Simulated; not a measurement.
The numbers below are computed, except where a source is named.
Species: the zirconium ion Zr2+. Configuration: [Kr] 4d2 (the NIST ground configuration).

Code: a radial shooting solver on a logarithmic mesh with Libxc functionals. Model: Dirac Kohn-Sham, PBE, spin-unpolarised, spherical densities, finite nucleus; open shells fill j = l - 1/2 first; Fermi nuclear charge, rms radius 4.2694 fm.

Energy parts (eV):
part                       energy
total                  -97911.551
kinetic                101182.306
electron-nucleus      -235743.558
Hartree                 39745.308
exchange-correlation    -3095.607

Orbitals (lengths in bohr, moments of r in powers of bohr; <r^-3> diverges for s and p1/2; r(max) is where P^2 peaks; r(90%) holds 90 % of the orbital's charge):
orbital  occ.  eigenvalue (eV)  <r^-3>   r(max)   <1/r>  r(90%)
1s1/2       2        -17831.40       -  0.02414   41.26  0.0664
2s1/2       2        -2482.727       -   0.1371   9.341   0.251
2p1/2       2        -2273.910       -   0.1070   9.315   0.227
2p3/2       4        -2188.050    2035   0.1106   8.912   0.233
3s1/2       2        -419.0192       -   0.4084   3.161   0.679
3p1/2       2        -341.2759       -   0.3963   3.055   0.690
3p3/2       4        -327.6068   327.8   0.4054   2.959   0.705
3d3/2       4        -190.5618   46.45   0.3459   2.755   0.725
3d5/2       6        -188.0648   44.48   0.3486   2.730   0.730
4s1/2       2         -68.8987       -    1.079   1.119    1.77
4p1/2       2         -48.0623       -    1.163  0.9977    2.00
4p3/2       4         -46.2837   42.77    1.189  0.9715    2.04
4d3/2       2         -17.3536   2.978    1.555  0.6598    3.16
4d5/2       0         -17.1986   2.841    1.567  0.6543    3.19

The highest occupied level is 4d3/2 at -17.354 eV. For comparison, the ionisation energy in NIST's Atomic Spectra Database is 23.170 eV (semi-empirical). In exact Kohn-Sham theory the highest level is minus the ionisation energy, but local and semilocal functionals leave it too shallow, through self-interaction and a potential that decays too fast; potentials with the right tail come closer. Summed over all electrons, <r^2> = 30.34 bohr^2, which gives a Langevin (diamagnetic) susceptibility term of -24 x 10^-6 cm^3/mol.

Beside tabulated values, note that spin-unpolarised runs miss the spin-polarisation part of the exchange energy of open shells.

Time and hardware: the run behind this took 0.1 s of wall time on one thread (processor not recorded).
